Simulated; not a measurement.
H, 1 electrons, occupied as 2s1 (not the ground configuration).

Calculated with a radial shooting solver on a logarithmic mesh with Libxc functionals: non-relativistic Kohn-Sham, LDA (Slater exchange, Perdew-Wang correlation), spin-unpolarised, spherical densities, point nucleus; without spin polarisation the odd electron is poorly described.

Energy parts (eV):
total: -3.380
kinetic: 3.175
electron-nucleus: -6.580
Hartree: 2.035
exchange-correlation: -2.009

Orbitals (lengths in bohr, moments of r in powers of bohr; r(max) is where P^2 peaks; r(90%) holds 90 % of the orbital's charge):
| orbital | occ. | eigenvalue (eV) | <r^4> | r(max) | r(90%) |
|---|---|---|---|---|---|
| 2s | 1 | -1.9464 | 2868 | 5.265 | 9.10 |

The highest occupied level is 2s at -1.946 eV. The electron density at the nucleus is 0.03709 e/bohr^3. Summed over all electrons, <r^2> = 42.13 bohr^2, which gives a Langevin (diamagnetic) susceptibility term of -33.4 x 10^-6 cm^3/mol.

Time and hardware: the run behind this needed 0.03 s of wall time on one thread (processor not recorded).
